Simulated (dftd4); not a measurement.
dftd4 was given this input:
```
$ dftd4 mol.xyz --func tpss --charge 0 --json dftd4.json --noedisp --property

# file mol.xyz
13

N      3.11954950     0.55509879     0.02098944
C      1.99092193     0.35426857     0.01339563
C      0.59841258     0.10648271     0.00402633
C     -0.29759092     1.17226289     0.09170135
C     -1.65657157     0.92270395     0.08196575
C     -2.12584534    -0.37827711    -0.01430344
C     -1.23539287    -1.43730580    -0.10142392
C      0.12626512    -1.20274894    -0.09285409
H      0.07933305     2.18171727     0.16631022
H     -2.35309519     1.74500709     0.14964731
H     -3.18890940    -0.56744083    -0.02145612
H     -1.60456936    -2.44924172    -0.17627588
H      0.82920083    -2.02005096    -0.16019728
```

Problem. Give the dispersion energy at the level D4 for tpss (dftd4 4.2.0).

Solution. -11.41 kcal/mol

Problem. Give the partial charges in atom order at the level D4 for tpss.

Solution. N1 -0.39, C2 0.15, C3 0.02, C4 -0.08, C5 -0.09, C6 -0.09, C7 -0.09, C8 -0.08, H9 0.14, H10 0.12, H11 0.12, H12 0.12, H13 0.14
